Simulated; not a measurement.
These are the eigenvalues of the occupied orbitals of an atom or ion with whole-number occupations (hartree). All-electron calculation, Dirac Kohn-Sham, PBEsol, spin-unpolarised, spherical densities, finite nucleus; Fermi nuclear charge, rms radius of each element as measured or else 0.836 A^(1/3) + 0.57 fm. Program: a radial shooting solver on a logarithmic mesh with Libxc functionals.

1s1/2: -6219.333
2s1/2: -1237.147
2p1/2: -1202.706
2p3/2: -894.5229
3s1/2: -327.9904
3p1/2: -311.4103
3p3/2: -237.6902
3d3/2: -211.6476
3d5/2: -198.3356
4s1/2: -92.04505
4p1/2: -84.07620
4p3/2: -63.46620
4d3/2: -50.98654
4d5/2: -47.50101
4f5/2: -31.07188
4f7/2: -30.06702
5s1/2: -23.68941
5p1/2: -20.23154
5p3/2: -14.55414
5d3/2: -9.50622
5d5/2: -8.68391
6s1/2: -5.06009
6p1/2: -3.91306
5f5/2: -2.90017
6p3/2: -2.87309
5f7/2: -2.74932
6d3/2: -1.58643

Which element is it, and in what charge state? The configuration may be excited. Open shells, if any, fill j = l - 1/2 first.

Answer. Z = 107, bohrium, charge +4: Bh4+ in [Rn] 5f14 6d3. The list shows which subshells hold electrons but not how many an open one holds; the 1s level, -6219.3 hartree, gives Z - s = 111.5 by -(Z - s)^2/2, which with screening and relativity narrows Z to a few neighbours, and the depths of the outer levels then fix element, charge and occupations together.

Cost: the calculation behind this took 0.29 s of wall time on one thread (processor not recorded).
